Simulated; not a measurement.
Polarisabilities and homonuclear dispersion coefficients (atomic units). Calculated with a radial shooting solver on a logarithmic mesh with Libxc functionals: scalar-relativistic Kohn-Sham, LDA (Slater exchange, VWN5 correlation), spin-polarised, spherical densities, finite nucleus; open shells are filled with parallel spins first; Fermi nuclear charge, rms radius of each element as measured or else 0.836 A^(1/3) + 0.57 fm. Response by self-consistent Sternheimer equations with the Hartree and adiabatic LDA kernel, the relativistic mass of each level held fixed and spin-orbit coupling left out. "Uncoupled" leaves out the induced potential. Quadrupole and octupole values are given only where no p, d or f shell is open.

Li: configuration [He] 2s1; alpha1 (bohr^3) 143.6; alpha1, uncoupled 165.5; alpha2 (bohr^5) 1715; alpha3 (bohr^7) 46490; C6 1141; C8 89110; recommended alpha1 164.113 +/- 0.0005
Be+: configuration [He] 2s1; alpha1 (bohr^3) 21.19; alpha1, uncoupled 25.02; alpha2 (bohr^5) 59.54; alpha3 (bohr^7) 506.6; C6 55.60; C8 1153
B2+: configuration [He] 2s1; alpha1 (bohr^3) 6.801; alpha1, uncoupled 8.043; alpha2 (bohr^5) 7.640; alpha3 (bohr^7) 32.10; C6 8.832; C8 79.42
C3+: configuration [He] 2s1; alpha1 (bohr^3) 2.998; alpha1, uncoupled 3.540; alpha2 (bohr^5) 1.697; alpha3 (bohr^7) 4.262; C6 2.307; C8 11.09
N4+: configuration [He] 2s1; alpha1 (bohr^3) 1.577; alpha1, uncoupled 1.857; alpha2 (bohr^5) 0.5144; alpha3 (bohr^7) 0.8598; C6 0.7982; C8 2.316
O5+: configuration [He] 2s1; alpha1 (bohr^3) 0.9281; alpha1, uncoupled 1.090; alpha2 (bohr^5) 0.1908; alpha3 (bohr^7) 0.2276; C6 0.3315; C8 0.6286
F6+: configuration [He] 2s1; alpha1 (bohr^3) 0.5909; alpha1, uncoupled 0.6926; alpha2 (bohr^5) 0.08159; alpha3 (bohr^7) 0.07298; C6 0.1565; C8 0.2054
Ne7+: configuration [He] 2s1; alpha1 (bohr^3) 0.3985; alpha1, uncoupled 0.4660; alpha2 (bohr^5) 0.03880; alpha3 (bohr^7) 0.02699; C6 0.08129; C8 0.07709

Recommended values: Schwerdtfeger and Nagle, table of static dipole polarisabilities (2023 update), measured or computed.

Run times: 8 timed runs behind this needed 0.11 to 2.7 s of wall time each (median 0.12 s), on one thread (processor not recorded).
